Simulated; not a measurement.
cis-NiCl2(SeMe2)2 (C4H12Cl2NiSe2). The state is a singlet with charge 0. Geometry PBE-D4/def2-SVP; atoms count from 1.

```xyz
21

Ni   -0.1460    0.7523    0.2980
Cl   -1.5315    1.5953    1.7702
Cl    0.6922    2.7460   -0.0518
Se    1.2766   -0.1572   -1.2893
C     3.0417    0.5480   -0.8034
C     0.9894    1.0010   -2.8472
H     2.9026    1.6220   -0.5714
H     3.7390    0.3728   -1.6447
H     3.3747   -0.0074    0.0926
H     1.0098    2.0444   -2.4760
H     1.7743    0.7917   -3.5990
H    -0.0083    0.7510   -3.2536
Se   -0.9799   -1.3768    0.6815
C    -2.9254   -1.1522    0.5648
C    -0.8852   -1.5354    2.6352
H    -3.1734   -0.2292    1.1246
H    -3.4136   -2.0547    0.9785
H    -3.1727   -1.0389   -0.5066
H    -1.2910   -0.5925    3.0511
H    -1.4561   -2.4296    2.9498
H     0.1830   -1.6503    2.8968
```

Single mean-field runs in def2-TZVP are fitted with def2-universal-jkfit. The restricted singlet is unstable towards broken spin symmetry in Hartree–Fock (as tested in another run); at PBE0-D4/def2-TZVP this wasn't settled. At PBE0-D4/def2-TZVP a triplet of charge 0 lies 0.82 eV below the restricted singlet, each at its own geometry.

Estimate the Mulliken populations from the PBE0/def2-TZVP orbitals of the program.


```csv
atom,charge (e),d electrons
Ni1,0.14,8.81
Cl2,-0.42,–
Cl3,-0.42,–
Se4,0.20,–
C5,-0.40,–
C6,-0.40,–
H7,0.18,–
H8,0.14,–
H9,0.15,–
H10,0.18,–
H11,0.15,–
H12,0.15,–
Se13,0.20,–
C14,-0.40,–
C15,-0.40,–
H16,0.18,–
H17,0.14,–
H18,0.15,–
H19,0.18,–
H20,0.15,–
H21,0.15,–
```
Mulliken values depend strongly on the basis.

And the Mayer bond orders between heavy atoms (over 0.3)?

Ni1–Cl2 0.77 (2.19 Å); Ni1–Cl3 0.77 (2.19 Å); Ni1–Se4 0.73 (2.32 Å); Ni1–Se13 0.73 (2.32 Å); Se4–C5 1.00 (1.96 Å); Se4–C6 0.99 (1.96 Å); Se13–C14 1.00 (1.96 Å); Se13–C15 0.99 (1.96 Å).
